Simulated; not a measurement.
Born–Oppenheimer molecular dynamics of C$_{4}$H$_{11}$NSi (17 atoms, charge 0, multiplicity 1). It starts from a relaxed structure.

These are results of an electronic-structure code, RKS PBE/STO-3G, not measurements.

```
ensemble                      : NVE (velocity Verlet)
time step                     : 0.5 fs
steps asked                   : 300
starting velocities drawn for : 300 K
seed                          : 161075
```

Frames 0.5 fs apart, positions in Å, forces in eV/Å.

Velocities at 95.0 fs (Å/ps):

```
C -1.30 3.93 -1.17
C 4.18 2.35 0.05
C -1.23 -2.59 -2.58
C 1.89 -0.99 1.14
N -0.85 -1.78 1.08
Si -1.21 2.35 -0.45
H -2.83 9.15 -13.06
H -2.26 7.24 10.22
H 18.90 -14.78 11.66
H 10.14 -3.68 -7.27
H 5.68 -18.19 -6.30
H -8.04 7.98 6.22
H -13.39 -15.59 5.29
H -0.60 -21.03 30.79
H -23.89 5.39 5.21
H 15.72 -3.76 -12.31
H 4.03 -25.54 -2.30
```

```xyz
17
Properties=species:S:1:pos:R:3:forces:R:3 time_fs=95.0 energy_less_start_eV=0.247 T=174
C 0.428 -1.708 -1.047 0.87 -0.32 0.13
C 0.776 -0.245 -0.640 -0.31 -1.49 -1.23
C 2.028 0.351 -1.264 0.22 0.50 0.37
C -0.057 0.485 0.127 -0.52 -0.24 0.34
N -1.267 0.077 0.754 0.10 1.05 -0.02
Si -2.104 1.167 1.853 -0.62 -0.49 0.50
H -0.673 -1.902 -1.014 0.50 -0.16 0.52
H 0.717 -1.930 -2.100 0.07 0.41 0.08
H 1.046 -2.456 -0.441 -1.11 0.59 -0.31
H 2.073 1.444 -1.059 0.22 -0.27 0.23
H 2.931 -0.157 -0.844 -0.04 0.32 -0.33
H 2.039 0.265 -2.366 0.04 -0.36 -0.15
H 0.192 1.537 0.308 0.03 0.41 0.22
H -1.601 -0.906 0.659 0.34 -0.07 -0.22
H -1.880 2.589 1.560 0.09 -0.41 -0.11
H -3.524 0.802 1.733 0.25 0.26 0.13
H -1.670 0.860 3.227 -0.14 0.27 -0.15
17
Properties=species:S:1:pos:R:3:forces:R:3 time_fs=95.5 energy_less_start_eV=0.291 T=151
C 0.427 -1.706 -1.048 1.06 -0.51 0.50
C 0.778 -0.244 -0.640 -0.41 -1.50 -1.18
C 2.027 0.350 -1.265 0.43 0.43 0.55
C -0.057 0.485 0.128 -0.64 -0.56 0.32
N -1.267 0.076 0.754 0.03 0.74 -0.08
Si -2.105 1.168 1.853 -0.47 -0.55 0.56
H -0.674 -1.898 -1.020 0.49 -0.17 0.56
H 0.716 -1.926 -2.095 0.15 0.36 -0.13
H 1.054 -2.462 -0.435 -1.35 0.84 -0.52
H 2.079 1.442 -1.062 0.21 -0.23 0.27
H 2.933 -0.165 -0.847 -0.18 0.42 -0.40
H 2.035 0.269 -2.363 0.04 -0.41 -0.34
H 0.185 1.530 0.311 0.12 0.72 0.26
H -1.601 -0.916 0.674 0.47 0.27 -0.21
H -1.892 2.591 1.563 0.13 -0.39 -0.11
H -3.516 0.801 1.727 0.08 0.22 0.14
H -1.668 0.848 3.226 -0.17 0.32 -0.19
17
Properties=species:S:1:pos:R:3:forces:R:3 time_fs=96.0 energy_less_start_eV=0.335 T=129
C 0.427 -1.705 -1.048 1.20 -0.62 0.81
C 0.780 -0.243 -0.640 -0.52 -1.49 -1.11
C 2.027 0.349 -1.266 0.61 0.35 0.68
C -0.056 0.484 0.129 -0.72 -0.82 0.30
N -1.267 0.075 0.755 -0.04 0.47 -0.13
Si -2.105 1.169 1.853 -0.31 -0.62 0.60
H -0.673 -1.894 -1.025 0.45 -0.19 0.59
H 0.715 -1.921 -2.090 0.23 0.30 -0.34
H 1.059 -2.467 -0.431 -1.51 1.01 -0.67
H 2.084 1.439 -1.065 0.21 -0.18 0.32
H 2.936 -0.173 -0.852 -0.29 0.49 -0.45
H 2.031 0.271 -2.361 0.04 -0.44 -0.49
H 0.178 1.524 0.314 0.21 0.96 0.28
H -1.600 -0.926 0.689 0.58 0.57 -0.21
H -1.903 2.593 1.565 0.16 -0.35 -0.11
H -3.508 0.800 1.722 -0.11 0.18 0.14
H -1.666 0.836 3.224 -0.19 0.37 -0.21
17
Properties=species:S:1:pos:R:3:forces:R:3 time_fs=96.5 energy_less_start_eV=0.369 T=111
C 0.427 -1.703 -1.048 1.29 -0.66 1.03
C 0.782 -0.243 -0.641 -0.62 -1.46 -1.02
C 2.026 0.348 -1.268 0.75 0.28 0.73
C -0.055 0.483 0.129 -0.75 -0.97 0.28
N -1.268 0.075 0.755 -0.08 0.24 -0.17
Si -2.106 1.170 1.853 -0.16 -0.69 0.64
H -0.672 -1.890 -1.028 0.38 -0.20 0.61
H 0.715 -1.915 -2.086 0.29 0.25 -0.52
H 1.060 -2.470 -0.428 -1.58 1.10 -0.75
H 2.091 1.436 -1.067 0.20 -0.12 0.35
H 2.937 -0.179 -0.857 -0.36 0.54 -0.47
H 2.027 0.273 -2.360 0.04 -0.45 -0.58
H 0.173 1.521 0.319 0.26 1.10 0.28
H -1.597 -0.935 0.703 0.66 0.80 -0.21
H -1.914 2.593 1.567 0.20 -0.30 -0.11
H -3.500 0.799 1.716 -0.29 0.13 0.14
H -1.665 0.825 3.222 -0.21 0.41 -0.22
17
Properties=species:S:1:pos:R:3:forces:R:3 time_fs=97.0 energy_less_start_eV=0.384 T=104
C 0.427 -1.701 -1.048 1.33 -0.64 1.13
C 0.784 -0.243 -0.642 -0.72 -1.40 -0.91
C 2.026 0.347 -1.268 0.83 0.20 0.69
C -0.055 0.482 0.130 -0.74 -0.99 0.28
N -1.268 0.074 0.756 -0.10 0.10 -0.20
Si -2.107 1.171 1.853 -0.02 -0.76 0.66
H -0.670 -1.887 -1.030 0.29 -0.21 0.61
H 0.716 -1.909 -2.083 0.33 0.19 -0.64
H 1.058 -2.469 -0.428 -1.56 1.10 -0.76
H 2.098 1.433 -1.068 0.18 -0.05 0.38
H 2.938 -0.185 -0.864 -0.38 0.55 -0.47
H 2.023 0.273 -2.360 0.04 -0.45 -0.61
H 0.167 1.520 0.323 0.30 1.11 0.25
H -1.593 -0.942 0.717 0.70 0.95 -0.22
H -1.925 2.593 1.569 0.24 -0.23 -0.11
H -3.492 0.799 1.711 -0.47 0.09 0.14
H -1.665 0.815 3.219 -0.22 0.45 -0.21
17
Properties=species:S:1:pos:R:3:forces:R:3 time_fs=97.5 energy_less_start_eV=0.378 T=107
C 0.427 -1.700 -1.048 1.32 -0.55 1.11
C 0.786 -0.243 -0.643 -0.82 -1.31 -0.78
C 2.026 0.346 -1.269 0.86 0.15 0.57
C -0.054 0.481 0.131 -0.69 -0.89 0.28
N -1.269 0.074 0.756 -0.09 0.04 -0.22
Si -2.107 1.172 1.853 0.10 -0.84 0.66
H -0.667 -1.885 -1.030 0.19 -0.21 0.60
H 0.717 -1.902 -2.082 0.34 0.15 -0.71
H 1.052 -2.466 -0.429 -1.47 1.01 -0.71
H 2.105 1.429 -1.068 0.16 0.03 0.39
H 2.938 -0.189 -0.872 -0.36 0.52 -0.44
H 2.020 0.273 -2.362 0.03 -0.43 -0.57
H 0.163 1.522 0.329 0.30 0.98 0.20
H -1.587 -0.946 0.730 0.70 1.00 -0.24
H -1.935 2.592 1.570 0.27 -0.16 -0.12
H -3.486 0.799 1.707 -0.63 0.04 0.14
H -1.665 0.806 3.216 -0.22 0.47 -0.19
17
Properties=species:S:1:pos:R:3:forces:R:3 time_fs=98.0 energy_less_start_eV=0.354 T=119
C 0.428 -1.698 -1.048 1.25 -0.40 0.96
C 0.787 -0.243 -0.644 -0.91 -1.21 -0.64
C 2.026 0.345 -1.270 0.85 0.11 0.38
C -0.054 0.480 0.132 -0.61 -0.67 0.30
N -1.269 0.073 0.757 -0.05 0.07 -0.23
Si -2.108 1.173 1.853 0.17 -0.92 0.63
H -0.663 -1.883 -1.029 0.08 -0.21 0.57
H 0.719 -1.895 -2.082 0.33 0.11 -0.69
H 1.042 -2.461 -0.431 -1.29 0.84 -0.58
H 2.112 1.425 -1.067 0.14 0.09 0.40
H 2.937 -0.191 -0.880 -0.28 0.46 -0.38
H 2.016 0.271 -2.365 0.03 -0.40 -0.46
H 0.159 1.526 0.335 0.28 0.75 0.13
H -1.579 -0.948 0.742 0.67 0.95 -0.25
H -1.945 2.591 1.571 0.30 -0.09 -0.13
H -3.481 0.798 1.702 -0.75 0.01 0.15
H -1.665 0.799 3.212 -0.22 0.49 -0.15
17
Properties=species:S:1:pos:R:3:forces:R:3 time_fs=98.5 energy_less_start_eV=0.321 T=135
C 0.429 -1.697 -1.048 1.12 -0.19 0.66
C 0.788 -0.244 -0.645 -0.98 -1.08 -0.49
C 2.026 0.344 -1.270 0.78 0.10 0.13
C -0.054 0.478 0.133 -0.50 -0.37 0.33
N -1.270 0.073 0.757 0.01 0.20 -0.24
Si -2.109 1.174 1.853 0.21 -1.01 0.59
H -0.659 -1.881 -1.026 -0.02 -0.20 0.53
H 0.722 -1.887 -2.084 0.29 0.08 -0.60
H 1.029 -2.453 -0.435 -1.03 0.58 -0.39
H 2.120 1.422 -1.066 0.11 0.13 0.39
H 2.935 -0.193 -0.890 -0.17 0.37 -0.31
H 2.013 0.269 -2.370 0.03 -0.35 -0.31
H 0.156 1.532 0.341 0.25 0.44 0.04
H -1.570 -0.948 0.754 0.60 0.81 -0.26
H -1.953 2.589 1.572 0.33 -0.01 -0.14
H -3.478 0.799 1.698 -0.83 -0.01 0.15
H -1.667 0.792 3.208 -0.21 0.50 -0.09
17
Properties=species:S:1:pos:R:3:forces:R:3 time_fs=99.0 energy_less_start_eV=0.291 T=150
C 0.430 -1.696 -1.047 0.92 0.08 0.25
C 0.789 -0.245 -0.646 -1.05 -0.94 -0.33
C 2.027 0.343 -1.271 0.68 0.13 -0.15
C -0.054 0.477 0.134 -0.37 -0.03 0.36
N -1.270 0.072 0.757 0.09 0.40 -0.24
Si -2.110 1.174 1.853 0.19 -1.09 0.53
H -0.656 -1.880 -1.022 -0.11 -0.19 0.48
H 0.726 -1.880 -2.088 0.23 0.05 -0.45
H 1.014 -2.444 -0.440 -0.69 0.24 -0.13
H 2.129 1.419 -1.063 0.08 0.16 0.36
H 2.933 -0.194 -0.901 -0.03 0.26 -0.21
H 2.009 0.265 -2.375 0.02 -0.29 -0.13
H 0.153 1.540 0.347 0.21 0.10 -0.06
H -1.560 -0.946 0.766 0.51 0.58 -0.26
H -1.961 2.588 1.573 0.36 0.06 -0.14
H -3.477 0.798 1.695 -0.86 -0.02 0.16
H -1.668 0.787 3.203 -0.20 0.51 -0.02
17
Properties=species:S:1:pos:R:3:forces:R:3 time_fs=99.5 energy_less_start_eV=0.275 T=159
C 0.431 -1.695 -1.046 0.66 0.40 -0.26
C 0.790 -0.246 -0.648 -1.10 -0.79 -0.17
C 2.027 0.342 -1.271 0.54 0.18 -0.44
C -0.054 0.475 0.135 -0.24 0.30 0.38
N -1.271 0.072 0.758 0.18 0.66 -0.25
Si -2.110 1.175 1.853 0.12 -1.17 0.45
H -0.652 -1.879 -1.017 -0.18 -0.16 0.41
H 0.730 -1.872 -2.092 0.15 0.03 -0.25
H 0.997 -2.435 -0.446 -0.29 -0.17 0.19
H 2.137 1.417 -1.060 0.05 0.17 0.33
H 2.931 -0.194 -0.912 0.14 0.13 -0.11
H 2.006 0.261 -2.380 0.02 -0.22 0.05
H 0.151 1.547 0.354 0.18 -0.24 -0.15
H -1.548 -0.942 0.776 0.39 0.28 -0.26
H -1.968 2.587 1.573 0.39 0.12 -0.15
H -3.478 0.798 1.692 -0.83 -0.02 0.17
H -1.670 0.783 3.199 -0.18 0.50 0.06
17
Properties=species:S:1:pos:R:3:forces:R:3 time_fs=100.0 energy_less_start_eV=0.277 T=157
C 0.433 -1.694 -1.045 0.34 0.76 -0.81
C 0.791 -0.247 -0.649 -1.14 -0.63 -0.01
C 2.028 0.341 -1.272 0.40 0.24 -0.69
C -0.054 0.473 0.136 -0.11 0.60 0.39
N -1.271 0.072 0.758 0.28 0.96 -0.26
Si -2.111 1.175 1.853 0.00 -1.24 0.35
H -0.650 -1.879 -1.011 -0.23 -0.13 0.34
H 0.735 -1.864 -2.098 0.06 0.00 -0.03
H 0.979 -2.426 -0.451 0.14 -0.62 0.54
H 2.146 1.415 -1.055 0.01 0.15 0.29
H 2.929 -0.194 -0.923 0.31 -0.01 -0.01
H 2.003 0.256 -2.386 0.02 -0.14 0.23
H 0.150 1.554 0.359 0.15 -0.54 -0.24
H -1.535 -0.938 0.786 0.27 -0.06 -0.24
H -1.974 2.586 1.573 0.41 0.17 -0.16
H -3.481 0.798 1.689 -0.76 -0.01 0.18
H -1.673 0.780 3.195 -0.15 0.49 0.14
17
Properties=species:S:1:pos:R:3:forces:R:3 time_fs=100.5 energy_less_start_eV=0.297 T=147
C 0.434 -1.692 -1.045 0.01 1.09 -1.33
C 0.791 -0.248 -0.651 -1.16 -0.46 0.15
C 2.029 0.340 -1.273 0.26 0.32 -0.90
C -0.055 0.472 0.138 0.02 0.85 0.38
N -1.271 0.071 0.758 0.37 1.24 -0.28
Si -2.111 1.176 1.854 -0.16 -1.29 0.25
H -0.647 -1.879 -1.005 -0.26 -0.08 0.25
H 0.739 -1.857 -2.103 -0.03 -0.04 0.18
H 0.962 -2.418 -0.454 0.56 -1.06 0.87
H 2.154 1.413 -1.050 -0.03 0.12 0.23
H 2.928 -0.193 -0.934 0.46 -0.14 0.09
H 2.000 0.251 -2.390 0.02 -0.06 0.38
H 0.148 1.560 0.365 0.13 -0.78 -0.32
H -1.522 -0.933 0.796 0.15 -0.40 -0.22
H -1.980 2.585 1.572 0.42 0.20 -0.16
H -3.486 0.798 1.686 -0.64 0.02 0.20
H -1.675 0.779 3.191 -0.12 0.48 0.23
```

Of the whole run (150 fs, mean temperature of the second half 147 K): The conserved energy stayed within 0.21 meV per atom of its start (net change 0.097 meV per atom), so the integration is sound. The temperature averaged 0.49 of the 300 K drawn at the start: a run that starts near a minimum puts about half its kinetic energy into the potential. A run of 0.15 ps of so small a system gives no equilibrium averages. Limits of this set-up: minimal basis.

The run took 15 min on 1 thread of Arm Neoverse V1, on a shared host, peak memory 0.09 GiB.
